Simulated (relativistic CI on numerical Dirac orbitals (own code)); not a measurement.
**Ts LXXII: q coefficients and field-shift factors**

Computed by Dirac-Coulomb-Breit CI, KLI orbitals optimised for each configuration, derivatives by finite differences, unscaled Slater integrals, QED left out (own radial code, finite nucleus).

Configuration list (outside the closed core [Ar] 3d10): 4s2.4p6.4d10, 4s2.4p6.4d9.4f, 4s2.4p5.4d10.4f, 4s2.4p6.4d9.5s, 4s.4p6.4d10.4f, 4s2.4p6.4d9.5p. Double excitations out of closed p, d and f shells are left out; levels of such configurations are missing from the list, as are those of other unlisted configurations, and high levels can miss mixing partners.

With x = (α/α₀)² − 1 an excitation energy changes as ω = ω₀ + qx; K = 2q/ω₀ is the relative enhancement. Terms are leading LS components, so labels can repeat. The field-shift factor is F = δν/δ⟨r²⟩ for the transition from the lowest level.

Lowest level 4s2.4p6.4d10 1S_0.

| Level | ω₀ (cm⁻¹) | q (cm⁻¹) | K | F (GHz/fm²) |
| --- | --- | --- | --- | --- |
| 4s2.4p6.4d9.4f 3P°_0 | 3234510 | 21850 | 0.0135 | 897 |
| 4s2.4p6.4d9.4f 3P°_1 | 3296945 | 30020 | 0.0182 | 908 |
| 4s2.4p6.4d9.4f 3H°_5 | 3339183 | 11190 | 0.0067 | 906 |
| 4s2.4p6.4d9.4f 3D°_2 | 3358799 | 19900 | 0.0119 | 908 |
| 4s2.4p6.4d9.4f 3F°_3 | 3400405 | 17750 | 0.0104 | 909 |
| 4s2.4p6.4d9.4f 3G°_4 | 3407817 | 15150 | 0.00889 | 913 |
| 4s2.4p6.4d9.4f 3H°_6 | 3787648 | 453200 | 0.239 | 1140 |
| 4s2.4p6.4d9.4f 1D°_2 | 3807598 | 460800 | 0.242 | 1150 |
| 4s2.4p6.4d9.4f 3F°_4 | 3869884 | 458400 | 0.237 | 1150 |
| 4s2.4p6.4d9.4f 3G°_5 | 3896065 | 456800 | 0.234 | 1150 |
| 4s2.4p6.4d9.4f 3D°_3 | 3906480 | 459300 | 0.235 | 1160 |
| 4s2.4p6.4d9.4f 3D°_1 | 4091488 | 572100 | 0.28 | 1210 |
| 4s2.4p6.4d9.4f 3H°_4 | 4823602 | 1.583e+06 | 0.657 | 1590 |

At this charge energies of transitions that change n are usually good to better than 1 %, and those within a shell (Δn = 0) to a few per cent.
